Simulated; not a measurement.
Values are calculated unless marked as measured or tabulated.
Th, 90 electrons, occupied as [Rn] 6d2 7s2.

Code: a radial shooting solver on a logarithmic mesh with Libxc functionals. Model: scalar-relativistic Kohn-Sham, SCAN, spin-unpolarised, spherical densities, finite nucleus; meta-GGA in the generalised Kohn-Sham scheme; Fermi nuclear charge, rms radius 5.7848 fm.

Energy parts (eV):
part                       energy
total                  -719400.60
kinetic                 837689.89
electron-nucleus      -1813381.87
Hartree                 268669.80
exchange-correlation    -12378.42

Orbitals (lengths in bohr, moments of r in powers of bohr; r(max) is where P^2 peaks; r(90%) holds 90 % of the orbital's charge):
orbital,occ.,eigenvalue (eV),r(max),<r>,r(90%)
1s,2,-110031.7,0.008451,0.01410,0.0261
2s,2,-20439.98,0.04992,0.05920,0.0924
2p,6,-17111.50,0.04242,0.05486,0.0897
3s,2,-5138.785,0.1411,0.1526,0.224
3p,6,-4205.171,0.1433,0.1564,0.234
3d,10,-3363.098,0.1172,0.1423,0.220
4s,2,-1300.125,0.3149,0.3316,0.474
4p,6,-993.6135,0.3352,0.3560,0.514
4d,10,-673.6229,0.3389,0.3705,0.549
4f,14,-332.3192,0.2967,0.3703,0.576
5s,2,-286.9463,0.6605,0.6987,0.986
5p,6,-193.8046,0.7327,0.7849,1.12
5d,10,-92.2513,0.8316,0.9288,1.35
6s,2,-46.4753,1.410,1.540,2.19
6p,6,-23.7234,1.680,1.888,2.73
7s,2,-4.6061,3.462,4.008,5.85
6d,2,-3.0587,2.430,3.142,4.88

The highest occupied level is 6d at -3.059 eV. The electron density at the nucleus is 5.726e+06 e/bohr^3 (large components only). The density falls to 0.001 e/bohr^3 at r = 5.45 bohr. For comparison, the ionisation energy in NIST's Atomic Spectra Database is 6.307 eV (measured). In exact Kohn-Sham theory the highest level is minus the ionisation energy, but local and semilocal functionals leave it too shallow, through self-interaction and a potential that decays too fast; potentials with the right tail come closer. Summed over all electrons, <r^2> = 109.5 bohr^2, which gives a Langevin (diamagnetic) susceptibility term of -86.7 x 10^-6 cm^3/mol.

Beside tabulated values, note that spin-unpolarised runs miss the spin-polarisation part of the exchange energy of open shells, and scalar-relativistic runs lack spin-orbit coupling.

Time and hardware: the run behind this took 0.17 s of wall time on one thread (processor not recorded).
